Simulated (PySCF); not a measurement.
## How methods differ on the fine-structure interval of Fr⁷⁰⁺

Fr⁷⁰⁺ [Ne] 3s2 3p5 [3p1/2^2 3p3/2^3, M_J = 3/2] → Fr⁷⁰⁺ [Ne] 3s2 3p5 [3p1/2^1 3p3/2^4, M_J = 1/2], as a difference of total energies. Calculation: PySCF 2.14, in an uncontracted even-tempered set (17 s from 25 bohr⁻², ratio 2.4; 15 p from 33 bohr⁻², ratio 2.4; 4 d from 120 bohr⁻², ratio 2.6; 4 f from 170 bohr⁻², ratio 2.6); the two-component X2C-1e Hamiltonian. Correlated levels: 1s2 frozen; the 50 highest virtual spinors dropped. "Screened" scales the spin-orbit matrix elements by Boettger's factors to mimic the two-electron term; Breit and QED terms are absent.

```tsv
method	fine-structure interval (cm⁻¹)
GHF (screened spin-orbit)	6269900
GMP2 (screened spin-orbit)	6270500
GHF (bare spin-orbit)	6442900
```
